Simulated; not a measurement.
All-electron atom: the indium ion In4+ in [Kr] 4d8.75 5s0.25 (fractional occupations, a model configuration).

Calculated with a radial shooting solver on a logarithmic mesh with Libxc functionals: scalar-relativistic Kohn-Sham, BLYP, spin-polarised, spherical densities, finite nucleus; open shells are filled with parallel spins first (spin-orbit coupling, left out, can overturn this in heavy ions); Fermi nuclear charge, rms radius 4.6156 fm.

Energy parts (Ry):
total: -11755.83819
kinetic: 12253.50368
electron-nucleus: -28257.34115
Hartree: 4565.13221
exchange-correlation: -317.13294

Orbitals (lengths in bohr, moments of r in powers of bohr):
orbital  occ.  eigenvalue (Ry)      <r^4>
1s up       1        -2043.893  3.717e-06
1s down     1        -2043.892  3.717e-06
2s up       1        -309.2521  0.0006512
2s down     1        -309.2284  0.0006512
2p up       3        -277.9920  0.0004677
2p down     3        -277.9737  0.0004677
3s up       1        -61.69346    0.02953
3s down     1        -61.68106    0.02951
3p up       3        -51.45875    0.03134
3p down     3        -51.44471    0.03131
3d up       5        -35.56388    0.02897
3d down     5        -35.54266    0.02893
4s up       1        -12.47500     0.9554
4s down     1        -12.39013     0.9547
4p up       3         -9.39500      1.376
4p down     3         -9.30869      1.377
4d up       5         -4.90805      3.530
4d down  3.75         -4.82333      3.583
5s up    0.25         -3.41448      32.75
5s down     0         -3.36650      33.83

The highest occupied level is 5s up at -46.456 eV. The spin density at the nucleus is 12.64 e/bohr^3 (1s 0.01, 2s -0.66, 3s 0.21, 4s -0.67, 5s 13.75). The electron density at the nucleus is 1.796e+05 e/bohr^3 (large components only).

Cost: the run behind this took 0.27 s (wall time) on one thread (processor not recorded).
